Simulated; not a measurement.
Reactions of `[OH][SnH]([OH])[Cl]`.

Program: an electronic-structure code. Geometries: PBE0-D4/def2-TZVP. ΔE: electronic, gas phase. CCSD(T)/CBS is the MP2 limit (def2-TZVPP, def2-QZVPP) plus CCSD(T) − MP2 in def2-TZVPP, frozen cores. This one scheme is used for every species, atoms too. DFT in def2-TZVPP. B3LYP here is the variant with VWN-RPA as its local correlation; programs differ in this. Open shells (•) are unrestricted, without spin–orbit coupling. Spin–orbit coupling would lower the free atoms: a little for Cl. def2 core potentials past Kr. Bonds to Br, Ge, Sn are less sure, by a few kJ/mol each and by 10 to 20 or more in all where they break to atoms, as the def2 sets lack core-valence functions. Scalar relativity is left out up to krypton. One conformer a species, not always the lowest.

```csv
reaction,B2PLYP (kJ/mol),CCSD/CBS(def2) (kJ/mol),B3LYP-D4 (kJ/mol)
`[OH][SnH]([OH])[Cl]` → H₂O + `[OH][Sn][Cl]`,-26,-13,-33
`[OH][SnH]([OH])[Cl]` + `C[O][AlH][CH2]F` → `C[O][SnH]([OH])[Cl]` + `[OH][AlH][CH2]F`,1,-2,1
`[OH][SnH]([OH])[Cl]` + CH₃OH → `C[O][SnH]([OH])[OH]` + HCl,70,69,71
`[OH][SnH]([OH])[Cl]` + `N[Si](O)(Cl)Cl` → `[OH][Sn]([OH])([Cl])[Cl]` + `N[SiH](O)Cl`,19,20,21
`[OH][SnH]([OH])[Cl]` + `[F][GeH2][O][SiH3]` → `[OH][Sn]([OH])([F])[Cl]` + `[SiH3][O][GeH3]`,31,28,30
`[OH][SnH]([OH])[Cl]` + NH₃ → `[NH2][SnH]([OH])[Cl]` + H₂O,25,20,24
`[OH][SnH]([OH])[Cl]` + HBr → `[OH][SnH]([Cl])[Br]` + H₂O,-73,-81,-77
`[OH][SnH]([OH])[Cl]` + BH₃ → `[BH2][SnH]([OH])[OH]` + HCl,108,106,108
`[OH][SnH]([OH])[Cl]` → H• + `[OH][Sn]([OH])[Cl]`•,304,328,298
`[OH][SnH]([OH])[Cl]` + Cl• → `[OH][Sn]([OH])[Cl]`• + HCl,-134,-117,-141
```

(1) Give the CCSD(T)/CBS values in the same order. (An estimate is asked.)

Largest T1 diagnostic: 0.018, for `[OH][Sn]([OH])[Cl]`•.

Results:

(1) The program gave: -10, -2, 67, 19, 27, 21, -80, 106, 327, -124 kJ/mol.

Wall-clock times of runs on species here (2 to 11 atoms): PBE0-D4/def2-TZVPP single point (22 runs), 0.2 to 7.5 s each; PBE0-D4/def2-TZVP vibrational analysis (18 runs), 0.8 s to 2.2 min each. They ran on 2 to 4 threads of various AMD EPYC, Arm Neoverse and Intel Xeon processors (where recorded). Some hosts were shared, so the times are rough. The program was a development build.
